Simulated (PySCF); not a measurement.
Trends in electronic spectra. Method used: TDDFT PBE0/def2-SVPD, vertical, gas phase, core orbitals frozen in the response in PySCF 2.14.0, density-fitted response routines. Geometries: GFN2-xTB; one conformer of each isolated species. Triplets are in the Tamm–Dancoff approximation.

Question: Rank by computed LUMO energy, lowest first.
A. `[H]/N=C(/C)C(F)F` (C3H5F2N)
B. `Fc1ccc(F)c(F)c1` (C6H3F3)
C. `C[C@@H]1C(=O)C(F)=C(Cl)C1=O` (C6H4ClFO2)
D. `F[C@@H]([SiH3])[Si@@H](F)Cl` (CH5ClF2Si2)
E. `FC(F)[C@@H]1CN1` (C3H5F2N)
F. `C#CC#CC#C` (C6H2)
G. `O=c1cc(Cl)cco1` (C5H3ClO2)
H. `NO` (H3NO)

Answer: C (-3.21 eV), G (-2.19 eV), F (-1.78 eV), B (-1.04 eV), A (-0.75 eV), D (-0.51 eV), E (0.63 eV), H (0.83 eV).

| SMILES | LUMO (eV) | gap (eV) | first f ≥ 0.01 (nm) | α (au) | T1 (eV) | S1 mainly |
| --- | --- | --- | --- | --- | --- | --- |
| C[C@@H]1C(=O)C(F)=C(Cl)C1=O | -3.21 | 4.92 | 252 | 90.7 | 2.77 | H→L (96%) |
| O=c1cc(Cl)cco1 | -2.19 | 5.21 | 274 | 79.0 | 2.90 | H→L (97%) |
| C#CC#CC#C | -1.78 | 5.52 | 184 | 84.0 | 2.98 | H-1/H→L/L+1 (≥83%) |
| Fc1ccc(F)c(F)c1 | -1.04 | 6.44 | 233 | 67.7 | 4.12 | H→L (78%) |
| [H]/N=C(/C)C(F)F | -0.75 | 7.12 | 168 | 46.4 | 4.27 | H→L (98%) |
| F[C@@H]([SiH3])[Si@@H](F)Cl | -0.51 | 8.08 | 188 | 77.1 | 6.04 | H→L (97%) |
| FC(F)[C@@H]1CN1 | 0.63 | 8.39 | 154 | 44.6 | 6.67 | H→L (96%) |
| NO | 0.83 | 8.33 | 175 | 18.0 | 6.17 | H→L (97%) |

H and L stand for HOMO and LUMO. A slash joins orbitals within 0.01 eV of each other, whose weights are summed (≥ marks a lower bound).

Timing: 8 timed runs behind this (TDDFT PBE0/def2-SVPD; inputs of 5 to 14 atoms) needed 1.4 to 80 s of wall time each (median 26 s), on one thread of Arm Neoverse V1 or Intel Xeon at 2.7 GHz (where recorded). Some hosts were shared with other jobs, which can slow a run.
